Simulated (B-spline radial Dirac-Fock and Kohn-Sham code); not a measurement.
## Subshell cross sections of Lr⁷⁺, photon energy 1000 eV

System: Lr⁷⁺ in the configuration [Rn] 5f10.

Method: a relativistic central-field model (Hartree-Slater potential of the initial state, Latter tail, multipole expansion of the photon field, Dirac-Fock thresholds). Computed with a radial atomic solver. The asymmetry parameter β is from the dipole term alone. Kinetic energies are from the vacuum level. Open shells are spread statistically over j, without multiplet splitting.

The last column is dσ/dΩ = σ/(4π) · [1 − (β/2) P₂(cos θ)] at θ = 0° from the beam of unpolarised light.

```tsv
subshell	electrons	binding (eV)	kinetic (eV)	σ (kb)	β	dσ/dΩ (kb/sr)
4f5/2	6	802.5	197.5	1220	0.36	79.7
4f7/2	8	781.2	218.8	1610	0.38	104
5s	2	640.5	359.5	19.4	0.71	1.00
5p1/2	2	549.3	450.7	12.7	0.09	0.969
5p3/2	4	431.5	568.5	76.8	0.57	4.38
5d3/2	4	295.6	704.4	75.0	0.31	5.05
5d5/2	6	277.8	722.2	121	0.84	5.58
5f5/2	4.29	124.8	875.2	98.1	0.82	4.61
5f7/2	5.71	121.6	878.4	127	0.87	5.71
6s	2	180.7	819.3	5.66	1.01	0.223
6p1/2	2	147.3	852.7	3.50	0.51	0.207
6p3/2	4	122.0	878.0	17.2	0.82	0.803
```

Branching ratios of the spin-orbit partners (statistical value in brackets): 4f 1.32 (1.33), 5p 6.03 (2.00), 5d 1.62 (1.50), 5f 1.30 (1.33), 6p 4.91 (2.00).
